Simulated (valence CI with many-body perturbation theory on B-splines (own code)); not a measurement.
## Ts75+: calculated level list

Method: valence CI with perturbative core correlation (CI+MBPT): six valence electrons over a frozen Dirac-Fock core [Kr], radial functions for each j: 7 s, 7 p, 8 d, 6 f, 4 g, 1 h, with the one-electron correlation potential Σ1, the two-electron term Σ2, the three-electron term Σ3, Breit, model QED; selected CI, second order for the rest, scaled by the run's own slope (own B-spline code, finite nucleus).

The last digits are not significant, and no measured levels were compared; by estimate large intervals hold to a few tenths of a per cent, small ones and those within an open d or f shell to about a per cent. Among the levels kept, up to 480 cm⁻¹ of a level comes from second order outside the variational space, and about a tenth of that is noise between levels of different J, which matters for small intervals. The list stops below the first excitations out of the core. Only levels of the ground parity were solved; by the run's estimate the other parity begins above the list, which can be wrong where configurations are misplaced. The start configuration was taken from a lighter ion of the sequence.

Levels 1 to 15 of 15, with energies above the lowest level, (4d3/2^4 4d5/2^2) J=4. "Leading %" is the weight of the configuration and term that name the level; weights of strongly mixed levels are sums over their largest components and can fall short, and the name can then belong to a minority configuration. In the jj column 3d3/2^4 stands for four electrons in 3d with j = 3/2.

```tsv
No.	Configuration	Term	J	E (cm⁻¹)	Leading %	Second component	Leading jj
1	4d6	3F	4	0	43	22 % 4d6 5D	4d3/2^4 4d5/2^2 (100 %)
2	4d6	3P	2	48475	34	23 % 4d6 3D	4d3/2^4 4d5/2^2 (99 %)
3	4d6	3P	0	172330	60	32 % 4d6 1S	4d3/2^4 4d5/2^2 (99 %)
4	4d6	5D	3	1516500	50	31 % 4d6 3F	4d3/2^3 4d5/2^3 (99 %)
5	4d6	5D	4	1517000	47	23 % 4d6 3H	4d3/2^3 4d5/2^3 (99 %)
6	4d6	5D	1	1546700	38	32 % 4d6 3P	4d3/2^3 4d5/2^3 (99 %)
7	4d6	3G	5	1566100	63	37 % 4d6 3H	4d3/2^3 4d5/2^3 (100 %)
8	4d6	3H	6	1568700	62	38 % 4d6 1I	4d3/2^3 4d5/2^3 (100 %)
9	4d6	3F	2	1609100	46	29 % 4d6 3P	4d3/2^3 4d5/2^3 (99 %)
10	4d6	3D	3	1619700	35	23 % 4d6 3G	4d3/2^3 4d5/2^3 (100 %)
11	4d6	3P	0	1663400	49	45 % 4d6 1S	4d3/2^3 4d5/2^3 (99 %)
12	4d6	3P	1	1704600	77	18 % 4d6 3D	4d3/2^3 4d5/2^3 (99 %)
13	4d6	1G	4	1706500	52	25 % 4d6 3F	4d3/2^3 4d5/2^3 (99 %)
14	4d6	3F	3	1711200	59	36 % 4d6 1F	4d3/2^3 4d5/2^3 (100 %)
15	4d6	1D	2	1716300	34	26 % 4d6 3P	4d3/2^3 4d5/2^3 (99 %)
```

The ionisation energy to 4d5 2D_5/2 of the next ion comes out as 5935.7 eV. All 15 levels together are meant to be complete up to 2215600 cm⁻¹.

Time and hardware: the run behind this took 14 min of wall time on one thread of Intel Xeon at 2.3 GHz. The host was shared with other jobs.
